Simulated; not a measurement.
Reactions of `NC(N)([SiH3])S`.

Gas-phase electronic energies from the program, PBE0-D4/def2-TZVP geometries. CBS: MP2 limit from def2 TZ/QZ plus the TZ coupled-cluster correction, frozen cores. This one scheme is used for every species. DFT in def2-TZVPP. Elements past krypton have def2 core potentials. For Cd, Sc, Sn outer-core shells are correlated without core-valence functions, which leaves a few kJ/mol of doubt a bond. Scalar relativity is left out up to krypton. One conformer a species, not always the lowest.

| reaction | CCSD(T)/CBS(def2) (eV) |
| --- | --- |
| `NC(N)([SiH3])S` → `NC(N)S` + `[SiH2]` | ? |
| `NC(N)([SiH3])S` + H₂ → `NC(N)S` + SiH₄ | -0.44 |
| `NC(N)([SiH3])S` + H–F → `NC(F)([SiH3])S` + NH₃ | 0.00 |
| `NC(N)([SiH3])S` + NH₃ → `NC(N)(N)[SiH3]` + H₂S | ? |
| `NC(N)([SiH3])S` + H₂O → `NC(N)(O)[SiH3]` + H₂S | 0.15 |
| `NC(N)([SiH3])S` + `[OH][Sn][Cl]` → `[SiH3][O][Sn][Cl]` + `NC(N)S` | -1.40 |
| `NC(N)([SiH3])S` → `C[Si](N)(N)S` | -4.01 |
| `NC(N)([SiH3])S` + `[NH2][Cd][OH]` → `[NH2][Cd][O][SiH3]` + `NC(N)S` | -1.35 |
| `NC(N)([SiH3])S` + `[OH][Sc]([F])[F]` → `[F][Sc]([F])[O][SiH3]` + `NC(N)S` | ? |
| `NC(N)([SiH3])S` + CH₄ → `CC(N)([SiH3])S` + NH₃ | -0.32 |

Fill in the missing values. (Estimate.)

The calculation gave: `NC(N)([SiH3])S` → `NC(N)S` + `[SiH2]`: +2.21 eV; `NC(N)([SiH3])S` + NH₃ → `NC(N)(N)[SiH3]` + H₂S: +0.18 eV; `NC(N)([SiH3])S` + `[OH][Sc]([F])[F]` → `[F][Sc]([F])[O][SiH3]` + `NC(N)S`: -1.38 eV.

Largest T1 diagnostic: 0.017, for `[OH][Sc]([F])[F]`.

Wall-clock times of runs on species here (2 to 14 atoms): PBE0-D4/def2-TZVPP single point (21 runs), 0.05 to 5.5 s each on 2 to 4 threads; CCSD(T)/def2-TZVPP single point (21 runs), 0.1 s to 13 min each on 2 to 4 threads, plus one NVIDIA H100 GPU for one of the runs. They ran on various AMD EPYC, Arm Neoverse and Intel Xeon processors (where recorded). Some hosts and some GPUs were shared, and the program was a development build.
